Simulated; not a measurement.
Species: Am IV. Configuration: [Hg] 5f6 6p5.75 6d0.25 (fractional occupations, a model configuration). All-electron calculation, Dirac Kohn-Sham, XLYP, spin-unpolarised, spherical densities, finite nucleus; open shells fill j = l - 1/2 first; Fermi nuclear charge, rms radius 5.9048 fm. Program: a radial shooting solver on a logarithmic mesh with Libxc functionals. Some entries of the table are withheld. Estimate them.

orbital,occ.,eigenvalue (hartree),<r> (bohr),<r^2> (bohr^2)
1s1/2,2,-4598.141,0.01302,0.0002391
2s1/2,2,-870.2150,0.05379,0.003502
2p1/2,2,-841.1834,(1),0.002391
2p3/2,4,-675.9746,(2),0.003552
3s1/2,2,-222.6632,0.1402,(3)
3p1/2,2,-209.1890,0.1314,0.02027
3p3/2,4,-170.8045,0.1505,0.02635
3d3/2,4,-149.2931,(4),0.01969
3d5/2,6,-141.6459,(5),0.02130
4s1/2,2,(6),0.3039,0.1044
4p1/2,2,-52.32167,0.3015,0.1036
4p3/2,4,-42.15180,0.3388,0.1304
4d3/2,4,-32.27428,0.3342,(7)
4d5/2,6,-30.42349,0.3451,(8)
4f5/2,6,-17.42186,0.3313,0.1282
4f7/2,8,-16.92627,0.3367,0.1322
5s1/2,2,-13.91797,0.6269,(9)
5p1/2,2,-11.44962,0.6492,0.4734
5p3/2,4,-8.94568,0.7288,0.5962
5d3/2,4,-5.31266,0.8080,0.7413
5d5/2,6,-4.93907,0.8357,0.7932
6s1/2,2,-2.83961,1.373,2.104
6p1/2,2,-2.10719,1.522,2.599
6p3/2,3.75,-1.68890,1.750,3.435
5f5/2,6,-1.10266,1.236,1.850
5f7/2,0,-1.05603,1.269,1.956
6d3/2,0.25,-0.87260,2.418,6.635
7s1/2,0,-0.86076,3.159,11.04
6d5/2,0,-0.83877,2.511,7.143
7p1/2,0,-0.68530,3.593,14.29
7p3/2,0,-0.60991,3.954,17.31

Answer. 
(1) 2p1/2 <r> (bohr): 0.04332
(2) 2p3/2 <r> (bohr): 0.05397
(3) 3s1/2 <r^2> (bohr^2): 0.02267
(4) 3d3/2 <r> (bohr): 0.1295
(5) 3d5/2 <r> (bohr): 0.1351
(6) 4s1/2 eigenvalue (hartree): -58.50280
(7) 4d3/2 <r^2> (bohr^2): 0.1287
(8) 4d5/2 <r^2> (bohr^2): 0.1370
(9) 5s1/2 <r^2> (bohr^2): 0.4395

Timing: the calculation behind this took 0.25 s of wall time on one thread (processor not recorded).
